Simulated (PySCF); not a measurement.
## Spinor energies of Hs⁷²⁺ (hassium, charge +72)

Start: [Kr]. Calculated with PySCF 2.14 in an uncontracted even-tempered set (17 s from 6.5 bohr⁻², ratio 2.6; 16 p from 8.5 bohr⁻², ratio 2.6; 11 d from 8.5 bohr⁻², ratio 2.6; 5 f from 8.7 bohr⁻², ratio 2.8): generalised Hartree-Fock with the X2C-1e Hamiltonian and a Gaussian nucleus; spin-orbit coupling (SO) screened by Boettger's factors.

```csv
spinor shell,electrons,"ε, screened SO (eV)",weight of nominal j (screened SO),"rms radius, screened SO (bohr)"
1s1/2,2,-178938.4,1.000,0.0116
2s1/2,2,-39772.4,1.000,0.0475
2p1/2,2,-38733.5,1.000,0.0390
2p3/2,4,-29911.6,1.000,0.0508
3s1/2,2,-13963.4,1.000,0.121
3p1/2,2,-13497.3,1.000,0.114
3p3/2,4,-11287.7,1.000,0.135
3d3/2,4,-10611.4,1.000,0.116
3d5/2,6,-10208.9,1.000,0.121
4s1/2,2,-6673.1,1.000,0.245
4p1/2,2,-6451.9,1.000,0.238
4p3/2,4,-5695.9,1.000,0.269
```

```tsv
quantity	screened SO
E (hartree)	-38021.21085
M_J	0
⟨J²⟩	0.000
⟨L²⟩	0.481
⟨S²⟩	0.481
```

Breit and QED terms are absent; they matter most for the inner s and p1/2 levels.

Densities and radii are taken from the X2C orbitals without a picture-change correction, which distorts them close to the nucleus.

Time and hardware: the PySCF run behind this took 22 s (wall time) on one thread of Arm Neoverse V1. The host was shared, so the time is rough. Work shared with other runs, such as the integrals, isn't counted.
